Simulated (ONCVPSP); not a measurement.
**Pseudopotential generation for actinium (Ac): ONCV, LDA (Perdew-Wang 92), scalar-relativistic.**

Ac, optimised norm-conserving Vanderbilt (ONCV), made with ONCVPSP 4.0.1 (LDA (Perdew-Wang 92), scalar-relativistic). Core [Xe] 4f14 5d10, reference 6s2 6p6 6d1 7s1 (charge +1). Waves: 6s+7s: rc 2.55 bohr, ncon 3, nbas 6, qcut 4.6 1/bohr, 2 projectors; 6p: rc 3.05 bohr, ncon 3, nbas 6, qcut 3.7 1/bohr, 2 projectors, debl 1.6 Ha; 6d: rc 4.00 bohr, ncon 4, nbas 9, qcut 4.6 1/bohr, 2 projectors, debl 0.6 Ha; f scattering state at 0.31 Ha: rc 4.05 bohr, ncon 4, nbas 8, qcut 2.6 1/bohr, 3 projectors, debl 3.5 Ha. Local part: polynomial inside 2.50 bohr (lpopt 5, dvloc0 1 Ha). Core correction: Teter function, fcfact 2.25, rcfact 1.3.

In the f channel the program set the typed energies aside and used -0.214, 3.286, 6.786 Ha.

* Cutoffs needed: 7.2 Ha and 8.8 Ha (the cutoffs (Ha) at which the residual kinetic energy of the hardest occupied pseudo-wave falls to 1 and 0.1 mHa per electron) The cutoffs count occupied waves only; projector 3 of the f channel, the hardest unoccupied one, needs 35 Ha at the loose tolerance.
* Ghost test: no bound ghost flagged; GHOST(+) flagged for f at 85.7 eV, f at 190.7 eV, f at 238.8 eV
* Largest excitation error: +533 meV (all-electron minus pseudo) for 5f1 6s2 6p6 6d0 7s1, out of 4 test configurations
* rms error of d²Exc/dni dnj: 4.91 mHa without and 2.17 mHa with the model core

The ONCVPSP run behind this took 6.8 s (wall time) on one thread (processor not recorded).
